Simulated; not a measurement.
Q: Fm94+, configuration [He] 2s2 2p2. Method: scalar-relativistic Kohn-Sham, r2SCAN, spin-polarised, spherical densities, finite nucleus; open shells are filled with parallel spins first (spin-orbit coupling, left out, can overturn this in heavy ions); meta-GGA in the generalised Kohn-Sham scheme; Fermi nuclear charge, rms radius 5.89 fm (estimated from 0.836 A^(1/3) + 0.57 fm); computed with a radial shooting solver on a logarithmic mesh with Libxc functionals. Some entries of the table are withheld. Estimate them.

orbital,occ.,eigenvalue (eV),<r^2> (bohr^2),<r> (bohr)
1s up,1,-155483.6,0.0002039,0.01197
1s down,1,-155405.2,0.0002036,0.01196
2s up,1,-39023.40,0.002865,(1)
2s down,1,-38886.67,0.002873,(2)
2p up,2,-33677.76,0.002626,0.04636
2p down,0,-33525.04,0.002637,0.04645
3s up,0,(3),0.01592,0.1179
3s down,0,(4),0.01584,0.1175
3p up,0,(5),0.01669,0.1199
3p down,0,(6),0.01660,0.1195

A: 
(1) 2s up <r> (bohr): 0.04902
(2) 2s down <r> (bohr): 0.04909
(3) 3s up eigenvalue (eV): -16194.17
(4) 3s down eigenvalue (eV): -16097.19
(5) 3p up eigenvalue (eV): -14635.89
(6) 3p down eigenvalue (eV): -14526.67

Cost: the run behind this took 0.1 s of wall time on one thread (processor not recorded).
